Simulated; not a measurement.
Reactions of `C[SiH2]N[SiH2]F`.

Computed with an electronic-structure code on PBE0-D4/def2-TZVP structures; ΔE is electronic, products minus reactants. CCSD(T)/CBS adds triple-zeta CCSD(T) − MP2 to the extrapolated MP2 energy (def2 sets, frozen cores). This one scheme is used for every species. DFT in def2-TZVPP. One conformer a species, not always the lowest.

```csv
reaction,PBE-D4 (kJ/mol),B2PLYP (kJ/mol),r2SCAN-D4 (kJ/mol),HF/CBS(def2) (kJ/mol)
`C[SiH2]N[SiH2]F` + SiH₄ → `F[SiH2]N[SiH2][SiH3]` + CH₄,-10,5,-1,13
`C[SiH2]N[SiH2]F` + `BN` → `BN[SiH2]F` + `C[SiH2]N`,30,26,28,21
`C[SiH2]N[SiH2]F` + BH₃ → `B[SiH2]N[SiH2]F` + CH₄,7,26,13,50
`C[SiH2]N[SiH2]F` → `C[SiH](F)[SiH2]N`,74,97,89,110
`C[SiH2]N[SiH2]F` + `C=C=CO` → `C=C=COC` + `F[SiH2]N[SiH3]`,86,82,87,75
`C[SiH2]N[SiH2]F` + CH₃OH → `CO[SiH2]N[SiH2]F` + CH₄,-99,-113,-110,-122
`C[SiH2]N[SiH2]F` + HCl → `F[SiH2]N[SiH2]Cl` + CH₄,-107,-112,-112,-119
`C[SiH2]N[SiH2]F` + H₂ → `F[SiH2]N[SiH3]` + CH₄,-17,-27,-18,-43
`C[SiH2]N[SiH2]F` + `CN[SiH2]O` → `CN([SiH2]O)[SiH2]F` + `C[SiH2]N`,5,7,5,11
`C[SiH2]N[SiH2]F` → `CN[SiH2]F` + `[SiH2]`,368,368,395,356
```

Task: Give the CCSD(T)/CBS values in the same order. (An estimate is asked.)

Result: The calculation gave: 4, 26, 24, 96, 86, -109, -109, -20, 4, 376 kJ/mol.

Largest T1 diagnostic: 0.014, for `[SiH2]`.

Wall-clock times of runs on species here: PBE0-D4/def2-TZVP vibrational analysis (18 runs), 0.15 s to 3.2 min each. They ran on 2 to 4 threads of various AMD EPYC and Arm Neoverse processors (where recorded), plus one NVIDIA H100 GPU for 2 of the runs. Some shared hosts and GPUs; development build.
